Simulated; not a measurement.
Results at the PBE0-D4/def2-TZVP geometry: HOMO energy (PBE/def2-TZVPP) -6.16 eV; LUMO energy (PBE0/def2-TZVPP) 0.05 eV; HOMO energy (B3LYP/def2-TZVPP) -7.35 eV.

Each molecule was computed in one conformer, which needn't be the lowest.

(1) Which molecule gave them?
A. `CC(C)(C)[O][AlH2]`
B. `C[CH2][Al]([OH])[O]C`
C. `C[CH](C)[Al]([Cl])[CH](C)C`
D. `[SiH3][O][Al]([O][SiH3])[O][SiH3]`

Answers

(1) B. The others give `C[CH](C)[Al]([Cl])[CH](C)C`: -5.72, -0.78, -6.74; `[SiH3][O][Al]([O][SiH3])[O][SiH3]`: -7.17, -0.97, -8.40; `CC(C)(C)[O][AlH2]`: -6.41, -0.91, -7.60.

B3LYP here is the variant with VWN-RPA as its local correlation; programs differ in this.

Wall times of runs on species here: PBE0-D4/def2-TZVP vibrational analysis (2 runs), 97 s to 2.3 min each. They ran on one NVIDIA H100 GPU, with 2 threads of AMD EPYC 7R13. Shared hosts and GPUs; development build.
